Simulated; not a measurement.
Consider the formal exchange of groups at the Al–N bond: `C[CH2][Al]([NH2])[F]` + `N=C=C(O)O` → `C[CH2][Al]([OH])[F]` + `N=C=C(N)O`.

Program: an electronic-structure code. Geometries: PBE0-D4/def2-TZVP. ΔE: electronic, gas phase. CCSD(T)/CBS adds triple-zeta CCSD(T) − MP2 to the extrapolated MP2 energy (def2 sets, frozen cores). DFT in def2-TZVPP. One conformer a species, not always the lowest.

`C[CH2][Al]([NH2])[F]`:

Z-matrix (Å, degrees):
```
C
C 1 1.529
H 1 1.094 2 111.7
H 1 1.094 2 112.0 3 -120.1
H 1 1.094 2 111.7 3 119.8
Al 2 1.947 1 115.0 3 -59.9
H 2 1.097 1 110.3 3 177.6
H 2 1.097 1 110.3 3 62.6
F 6 1.656 2 120.4 1 179.9
N 6 1.762 2 123.1 1 -0.1
H 10 1.006 6 124.5 2 -0.0
H 10 1.007 6 125.1 2 -180.0
```

`N=C=C(O)O`:

```xyz
8

N    -0.246   -1.653    1.223
C    -0.066   -0.610    0.596
C     0.140    0.389   -0.229
O     1.301    1.084   -0.226
O    -0.818    0.916   -1.053
H    -0.533   -1.499    2.194
H     1.606    1.165   -1.138
H    -1.386    0.208   -1.369
```

`C[CH2][Al]([OH])[F]`:

Z-matrix (Å, degrees):
```
C
C 1 1.529
H 1 1.092 2 111.7
H 1 1.092 2 111.7 3 119.3
H 1 1.094 2 111.6 3 -120.3
Al 2 1.940 1 115.7 3 -59.6
H 2 1.097 1 110.5 3 177.9
H 2 1.097 1 110.5 3 62.9
F 6 1.654 2 120.6 1 -179.7
O 6 1.690 2 120.8 1 0.4
H 10 0.956 6 124.0 2 179.9
```

`N=C=C(N)O`:

Cartesian coordinates in Å:
```
N 1.479 0.254 -1.552
C 0.579 0.203 -0.708
C -0.251 0.153 0.308
N -0.870 -1.015 0.762
O -0.704 1.269 0.965
H 1.131 0.256 -2.515
H -0.771 -1.787 0.121
H -0.569 -1.281 1.692
H -0.024 1.947 0.927
```

| level | ΔE (kJ/mol) |
| --- | --- |
| BLYP-D4 | -64.9 |
| BHLYP | -64.9 |

(1) What does CCSD(T)/CBS give? (An estimate is asked.)

(2) What do rigid-rotor, harmonic-oscillator terms from PBE0-D4/def2-TZVP frequencies (298.15 K, 1 bar) make of the CCSD(T)/CBS value? (An estimate is asked.)

Largest T1 diagnostic among the species: 0.014.

Results:

(1) Computed: -65.9 kJ/mol. The listed levels differ from it by 1.0, 1.0 kJ/mol.

(2) The program gave: ΔZPE = +2.0 kJ/mol, ΔH = -64.3 kJ/mol, ΔS = 1 J/(mol·K), ΔG = -64.6 kJ/mol. Modes under 50 cm⁻¹ make the entropy rough.

At CCSD(T), def2-SVP lies +7.4 kJ/mol from the extrapolated value and def2-TZVPP +1.7 kJ/mol. Leaving LDA and LC-ωPBE aside and taking each functional with its dispersion term where it has one, the values, not all of them listed here, spread over 4.6 kJ/mol, from B2PLYP to ωB97X-V.

CCSD(T)/CBS has its own doubt, a few kJ/mol and more with outer-core shells, so smaller differences from it don't rank the levels.

Wall-clock times of runs on species here (8 to 12 atoms): BLYP-D4/def2-TZVPP single point (4 runs), 1.7 to 3.4 s each; PBE0-D4/def2-TZVPP single point (4 runs), 2 to 4.7 s each; CCSD(T)/def2-SVP single point (4 runs), 3.7 to 7.5 s each; wB97X-V/def2-TZVPP single point (4 runs), 6 to 13 s each; PBE0-D4/def2-TZVP vibrational analysis (4 runs), 1.8 to 3.1 min each; CCSD(T)/def2-TZVPP single point (4 runs), 1.9 to 2.8 min each. They ran on 2 to 4 threads of Arm Neoverse N1 or Arm Neoverse V2. The hosts were shared with other jobs. The program was a development build.
